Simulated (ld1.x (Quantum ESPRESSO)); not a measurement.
# Cutoff test, praseodymium (Pr), TM

ld1.x (Quantum ESPRESSO) 7.5 input, shortened:

```
&input
   title='Pr', zed=59., rel=1, dft='PBESOL', iswitch=3,
   config='[Xe] 4f3 5d0 6s1.5 6p0'
 /
 &inputp
   pseudotype=2, tm=.true., lloc=0,
   nlcc=.true., rcore=1.10
 /
4
5P  2  1   6.00   0.00  2.90  2.90  0.0
5D  3  2   0.00   0.00  3.55  3.55  0.0
4F  4  3   3.00   0.00  1.20  1.20  0.0
5S  1  0   2.00   0.00  1.60  1.60  0.0
 &test
   configts(1)='4f3 5s2 5p6 5d0 6s1.5 6p0'
 /
```

Occupied shells without a wave of their own: 6s. They enter only through the test configuration that unscreens the potential, and ld1.x also counts them in the model core charge.

The pseudo-atom Hamiltonian at the reference potential is diagonalised in spherical Bessel functions j_l(qr) that vanish at 20 bohr, with q² up to the cutoff. All-electron valence levels (Ry): 5p -1.7840, 6p -0.2306, 5d -0.3369, 4f -0.2969, 5s -3.0757, 6s -0.4206.

How do the lowest levels (Ry) of each channel move with the cutoff, and are there ghosts?

```tsv
cutoff (Ry)	p #1	p #2	d #1	f #1	f #2	s #1	s #2	Σ f·Δε (mRy)
8	-1.7562	-0.2289	-0.3245	0.0091	0.1037	-2.6762	-0.3697	1965.7
18	-1.7837	-0.2320	-0.3369	0.0089	0.1031	-3.0375	-0.4186	1004.3
35	-1.7840	-0.2330	-0.3369	0.0089	0.1030	-3.0565	-0.4220	959.5
55	-1.7840	-0.2330	-0.3369	0.0089	0.1028	-3.0744	-0.4242	920.2
80	-1.7840	-0.2330	-0.3369	0.0088	0.1022	-3.0750	-0.4243	918.5
120	-1.7840	-0.2330	-0.3369	0.0047	0.0657	-3.0757	-0.4244	904.7
200	-1.7840	-0.2330	-0.3369	-0.2915	0.0104	-3.0758	-0.4244	16.1
350	-1.7840	-0.2330	-0.3369	-0.2968	0.0104	-3.0758	-0.4244	0.2
400	-1.7840	-0.2330	-0.3369	-0.2969	0.0104	-3.0758	-0.4244	0.0
```

Result: no extra level below or beside the all-electron valence levels (p, d, f, s tested); 10 mRy is reached at 230 Ry and 1 mRy at 260 Ry.

ld1.x takes every shell without a wave as core, so the model core holds the 6s electrons as well and exchange and correlation see them twice. This cancels in the reference configuration, but the file is broken for other ones, and its errors say nothing about a proper core correction. Its largest configuration-test error is -1285 meV.

Cost: the run behind this took 2.4 s (wall time) on one thread (processor not recorded).
